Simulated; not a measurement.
A set of 12 reactions (substitution), with CCSD(T)/CBS values in kJ/mol:

```csv
reaction,ΔE
`CSCF` + `[SH][SnH3]` → `FC[S][SnH3]` + CH₃SH,13.1
`[CH3][GeH]([NH2])[CH]=O` + `OB(O)O` → `COB(O)O` + `[NH2][GeH2][CH]=O`,95.7
`CC(C)(C)c1cccnc1` + `BNCC` → `BN(CC)C(C)(C)C` + `c1ccncc1`,34.0
`C/C=C(\F)CF` + `N[SiH3]` → `FCN[SiH3]` + `C/C=C\F`,12.1
`[CH3][Al]1[CH2][SiH2]1` + `[OH][Al]([OH])[OH]` → `C[O][Al]([OH])[OH]` + `[CH2]1[AlH][SiH2]1`,111.0
`C[SiH2][Al]([CH3])[OH]` + `[OH][Sn][Br]` → `C[O][Sn][Br]` + `C[SiH2][AlH][OH]`,89.8
`C=NC(O)O` + CH₃NH₂ → `CNC(O)O` + `C=N`,4.5
`N[SiH2]C=S` + `C=C(O)[SiH3]` → `C=C([SiH3])OC=S` + `N[SiH3]`,27.2
`N#CC=O` + `CC(N)O` → `CC(O)NC=O` + `C#N`,-68.1
`CO[SiH](C)[SiH3]` + `BO[SiH2]S` → `BO[SiH2]SC` + `CO[SiH2][SiH3]`,58.4
`C[CH2][Mg][Br]` + `CC(=N)O` → `COC(C)=N` + `[CH3][Mg][Br]`,20.9
`FC(F)C(F)(F)C(F)F` + `O[SiH3]` → `FC(F)O[SiH3]` + `FC(F)C(F)F`,-10.6
```

Gas-phase electronic energies from the program, PBE0-D4/def2-TZVP geometries. CBS: MP2 limit from def2 TZ/QZ plus the TZ coupled-cluster correction, frozen cores. This one scheme is used for every species. Double bonds are as drawn, so ΔE can hold a change between cis and trans. Functionals use def2-TZVPP. B3LYP here is the variant with VWN-RPA as its local correlation; programs differ in this. def2 core potentials past Kr. For Br, Ge, Mg, Sn outer-core shells are correlated without core-valence functions, which leaves a few kJ/mol of doubt a bond. Scalar relativity is left out up to krypton. Each species was taken in one conformer, which may not be the lowest.

Problem. Give the mean, mean absolute and largest difference (level minus CCSD(T)/CBS, kJ/mol) for: PBE-D4, B3LYP-D4, ωB97X-V, ωB97M-V, B2PLYP, r2SCAN, PBE0, B3LYP, HF/def2-TZVPP, MP2/def2-TZVPP, CCSD(T)/def2-TZVPP, HF/def2-QZVPP, HF/CBS(def2), CCSD/CBS(def2). (Best estimate.)

Solution. The calculation gave: 
```
             level  mean  mean absolute  largest
            PBE-D4  -2.3            4.2    -11.9
          B3LYP-D4  -4.9            5.6    -11.5
           ωB97X-V  -4.5            4.8    -10.8
           ωB97M-V  -1.7            2.2     -5.4
            B2PLYP  -2.6            4.1    -12.0
            r2SCAN  -1.5            3.6    -13.0
              PBE0  -1.3            3.7     -8.6
             B3LYP  -3.9            6.1    -13.2
     HF/def2-TZVPP  -7.5            9.5    -22.4
    MP2/def2-TZVPP   1.3            3.1     -8.2
CCSD(T)/def2-TZVPP  -1.2            1.8     -6.2
     HF/def2-QZVPP  -7.6            9.6    -22.9
      HF/CBS(def2)  -7.6            9.6    -22.9
    CCSD/CBS(def2)  -0.1            1.1     -2.3
```

The largest T1 diagnostic in the set is 0.016, for `C=C([SiH3])OC=S` (customary mark 0.02).

CCSD(T)/CBS is a level of theory with its own doubt, and the functionals carry their triple-zeta basis error, so these figures describe this set and don't rank the functionals.

Wall-clock times of runs on species here (3 to 24 atoms): PBE-D4/def2-TZVPP single point (47 runs), 0.35 to 8.5 s each on 2 to 4 threads, plus one NVIDIA H100 GPU for 4 of the runs; wB97X-V/def2-TZVPP single point (47 runs), 0.85 to 17 s each on 2 to 4 threads, plus one NVIDIA H100 GPU for 4 of the runs; MP2/def2-QZVPP single point (41 runs), 4.3 to 72 s each on 2 to 4 threads, plus one NVIDIA H100 GPU for 4 of the runs; PBE0-D4/def2-TZVP vibrational analysis (34 runs), 3.6 s to 4.8 min each on 2 to 4 threads, plus one NVIDIA H100 GPU for one of the runs. They ran on various AMD EPYC, Arm Neoverse and Intel Xeon processors (where recorded). Some hosts and some GPUs were shared, and the program was a development build.
